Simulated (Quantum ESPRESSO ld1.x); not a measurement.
The numbers below are computed, except where a source is named.
Question: These are the eigenvalues of the occupied orbitals of an atom or ion with whole-number occupations (hartree). Level of theory: scalar-relativistic Kohn-Sham, LDA (Slater exchange, VWN5 correlation), spin-polarised, spherical densities, point nucleus (ld1.x of Quantum ESPRESSO 7.5).

| orbital | eigenvalue |
|---|---|
| 1s up | -4356.16 |
| 1s down | -4356.13 |
| 2s up | -972.919 |
| 2s down | -972.185 |
| 2p up | -844.873 |
| 2p down | -844.239 |
| 3s up | -373.087 |
| 3s down | -372.194 |
| 3p up | -336.518 |
| 3p down | -335.649 |
| 3d up | -309.200 |

Which element is it, and in what charge state? The configuration may be excited. Open shells, if any, are filled with parallel spins first.

Answer: Z = 91, protactinium, charge +70: Pa70+ in [Ar] 3d3. The list shows which subshells hold electrons but not how many an open one holds; the 1s level, -4356.2 hartree, gives Z - s = 93.3 by -(Z - s)^2/2, which with screening and relativity narrows Z to a few neighbours, and the depths of the outer levels then fix element, charge and occupations together.

Timing: the run behind this took 0.73 s of wall time on one thread (processor not recorded).
